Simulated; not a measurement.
Species: Th IV. Configuration: [Xe] 4f14 5d10 5f1 6p6 6f2 (not the ground configuration). Method: Dirac Kohn-Sham, PBE, spin-unpolarised, spherical densities, finite nucleus; open shells fill j = l - 1/2 first; Fermi nuclear charge, rms radius 5.7848 fm; computed with a radial shooting solver on a logarithmic mesh with Libxc functionals.

Radial electron density D(r) = 4 pi r^2 rho(r):

```
   r/bohr * D(r) (the largest magnitude, 173, reaches the edge; | marks zero)
 0.001236 |        *
 0.001703 |            *
 0.002364 |                  *
 0.003255 |                         *
 0.004483 |                                *
 0.006173 |                                       *
 0.008502 |                                           *
  0.01171 |                                          *
  0.01612 |                                      *
   0.0222 |                                       *
  0.03082 |                                               *
  0.04245 |                                                      *
  0.05845 |                                                 *
   0.0805 |                                           *
   0.1109 |                                                   *
   0.1527 |                                             *
   0.2102 |                               *
   0.2895 |                                     *
   0.4019 |                           *
   0.5535 |             *
   0.7622 |          *
     1.05 |     *
    1.446 |  *
    1.991 |*
    2.741 *
    3.775 *
    5.241 *
    7.217 *
    9.939 *
```

D(r) has 4 maxima, at r = 0.00921, 0.0435, 0.121, 0.301 bohr, and minima at 0.0186, 0.0767, 0.215 bohr, inside which lie 2.06, 10.93, 30.08 electrons.

Time and hardware: the run behind this took 0.21 s (wall time) on one thread (processor not recorded).
